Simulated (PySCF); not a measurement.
Intended: CH6AlClO2Si (SMILES [OH][Al]([OH])[CH2][SiH2]Cl), singlet, geometry from GFN2-xTB (such geometries of metal compounds can be far from the true shape), CASSCF(6,5)/STO-3G in PySCF.

The PySCF input:
```python
from pyscf import gto, scf, mcscf
import numpy

mol = gto.Mole()
mol.atom = '''
    Si    1.25917190   -0.22244776    0.52800123
    Cl    3.10519414    0.08531916   -0.26681265
    C    -0.03227445    0.30238658   -0.74783839
    Al   -1.90998456    0.05522278   -0.10245138
    O    -3.14781679    0.46855555   -1.10328172
    O    -2.08253025   -0.55663818    1.41501665
    H     1.20241540    0.58765470    1.74575457
    H     1.18621192   -1.65030660    0.84153982
    H     0.09054841   -0.26141251   -1.67480476
    H     0.10221751    1.35027723   -1.02362565
    H    -3.84666817    0.71121333   -1.69134434
    H    -2.28520986   -0.90113797    2.27129699
'''
mol.basis = 'sto-3g'
mol.verbose = 4
mol.build()

mf = scf.RHF(mol)
mf.kernel()
mc = mcscf.CASSCF(mf, 49, 6)
mc.fix_spin_(ss=0.0)
mc.kernel()
occ = numpy.linalg.eigvalsh(mc.fcisolver.make_rdm1(mc.ci, mc.ncas, mc.nelecas))[::-1]
ss = mc.fcisolver.spin_square(mc.ci, mc.ncas, mc.nelecas)[0]
print('natural occupations', occ.round(4), ' <S^2>', round(ss, 4))
```

Output, abridged:

```

******** <class 'pyscf.scf.hf.RHF'> ********
method = RHF
initial guess = minao
damping factor = 0
level_shift factor = 0
DIIS = <class 'pyscf.scf.diis.CDIIS'>
diis_start_cycle = 1
diis_space = 8
diis_damp = 0
SCF conv_tol = 1e-09
SCF conv_tol_grad = None
SCF max_cycles = 50
direct_scf = True
direct_scf_tol = 1e-13
Set gradient conv threshold to 3.16228e-05
Initial guess from minao.
init E= -1167.6805115442
  HOMO = -0.371639574357683  LUMO = 0.0472318183005773  gap/eV = 11.39807
cycle= 1 E= -1167.72739061012  delta_E= -0.0469  |g|= 0.638  |ddm|= 4.04
  HOMO = -0.165369989523219  LUMO = 0.359641728527027  gap/eV = 14.28630
cycle= 2 E= -1167.87944465624  delta_E= -0.152  |g|= 0.123  |ddm|=  1.1
  HOMO = -0.289862853043739  LUMO = 0.366304724284379  gap/eV = 17.85523
cycle= 3 E= -1167.88537681644  delta_E= -0.00593  |g|= 0.0251  |ddm|= 0.207
  HOMO = -0.297913353807759  LUMO = 0.361001925933318  gap/eV = 17.93000
cycle= 4 E= -1167.88574373527  delta_E= -0.000367  |g|= 0.00518  |ddm|= 0.0623
  HOMO = -0.297056914498462  LUMO = 0.361939036376488  gap/eV = 17.93219
cycle= 5 E= -1167.88575695076  delta_E= -1.32e-05  |g|= 0.00121  |ddm|= 0.0114
  HOMO = -0.297198848346632  LUMO = 0.362036900887948  gap/eV = 17.93872
cycle= 6 E= -1167.88575787034  delta_E= -9.2e-07  |g|= 0.000348  |ddm|= 0.00294
  HOMO = -0.297230115763062  LUMO = 0.362054000393104  gap/eV = 17.94003
cycle= 7 E= -1167.88575796465  delta_E= -9.43e-08  |g|= 5.51e-05  |ddm|= 0.0011
  HOMO = -0.2972510798588  LUMO = 0.362041371358407  gap/eV = 17.94026
cycle= 8 E= -1167.88575796713  delta_E= -2.48e-09  |g|= 9.06e-06  |ddm|= 0.000183
  HOMO = -0.297249135219465  LUMO = 0.362041264652376  gap/eV = 17.94021
cycle= 9 E= -1167.8857579672  delta_E= -6.87e-11  |g|= 2.2e-06  |ddm|= 2.94e-05
  HOMO = -0.297249457607401  LUMO = 0.362041211500157  gap/eV = 17.94021
Extra cycle  E= -1167.8857579672  delta_E= -4.09e-12  |g|= 9e-07  |ddm|= 5.74e-06
converged SCF energy = -1167.8857579672
Traceback (most recent call last):
  File "input.py", line 27, in <module>
  File "site-packages/pyscf/mcscf/mc1step.py", line 870, in kernel
  File "site-packages/pyscf/mcscf/casci.py", line 878, in check_sanity
AssertionError
```

Question: What went wrong, and how is it mended?

Answer: The active space reaches past the basis. The run stops with an error: `AssertionError`. Mend: 5 orbitals.
```diff
 mf.kernel()
-mc = mcscf.CASSCF(mf, 49, 6)
+mc = mcscf.CASSCF(mf, 5, 6)
 mc.fix_spin_(ss=0.0)
```
The mended run converges to -1167.90372 Eh.
